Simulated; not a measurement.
Program: an electronic-structure code.

Input:

```yaml
crystal:
  periodic: [false, false, false]
  atoms:
    - { symbol: W, position_ang: [0.007203, 0.0101, -0.005554] }
    - { symbol: H, position_ang: [-0.430853, -0.049854, 2.042877] }
    - { symbol: F, position_ang: [1.917529, 0.041577, 0.00665] }
    - { symbol: F, position_ang: [-0.029968, 1.799954, 0.485104] }
    - { symbol: F, position_ang: [-1.902333, -0.01889, -0.062434] }
    - { symbol: F, position_ang: [0.028618, -1.802994, 0.391826] }
    - { symbol: F, position_ang: [0.040561, 0.057711, -1.866575] }
    - { symbol: H, position_ang: [0.369242, -0.037602, 2.058106] }
magnetization:
  spin_polarized: true
  initial_magnetization: 1
basis:
  gaussian: { orbitals: def2-SVP }
hamiltonian:
  xc: pbe
  dispersion: d4
neb:
  order_check: false
  images: 5
  f_tol: 0.05
  max_iterations: 8
  optimiser: fire
  climbing: true
  final_atoms:
    - { symbol: H, position_ang: [-0.00803074, -0.06648413, 2.97061417] }
    - { symbol: F, position_ang: [0.0076756, 0.06354656, -2.09368543] }
    - { symbol: F, position_ang: [0.08925621, -1.85113789, 0.00372269] }
    - { symbol: F, position_ang: [-1.86111763, 0.03300314, 0.04605094] }
    - { symbol: F, position_ang: [-0.08720921, 1.86808727, 0.09867003] }
    - { symbol: F, position_ang: [1.86316463, -0.01605376, 0.05634179] }
    - { symbol: H, position_ang: [-0.00564885, -0.04676479, 2.20260597] }
    - { symbol: W, position_ang: [0.00190899, 0.0158056, -0.23432017] }
  initial_path: idpp
```

Launched with:

```bash
$ dft run input.yaml --threads 4 --pin off --max-ram 5120MiB --backend cpu --events-out ev --progress --plain --runs-dir out
```

Problem. What does the program answer?

Solution. The input was rejected before any iteration.

```
Error: 4 input errors — fix all and re-run
  1. invalid value for `neb.final_atoms`: atom 0 is H but atom 0 of crystal.atoms is W — the final endpoint must list the same atoms in the same order
  2. invalid value for `neb.final_atoms`: atom 1 is F but atom 1 of crystal.atoms is H — the final endpoint must list the same atoms in the same order
  3. invalid value for `neb.final_atoms`: atom 6 is H but atom 6 of crystal.atoms is F — the final endpoint must list the same atoms in the same order
  4. invalid value for `neb.final_atoms`: atom 7 is W but atom 7 of crystal.atoms is H — the final endpoint must list the same atoms in the same order
```

Timing: the PBE-D4/def2-SVP path search behind this (8 atoms in its input) lasted 0.02 s of wall time on 4 threads of Arm Neoverse V1. The host was shared, so the time is rough. The program was a development build.
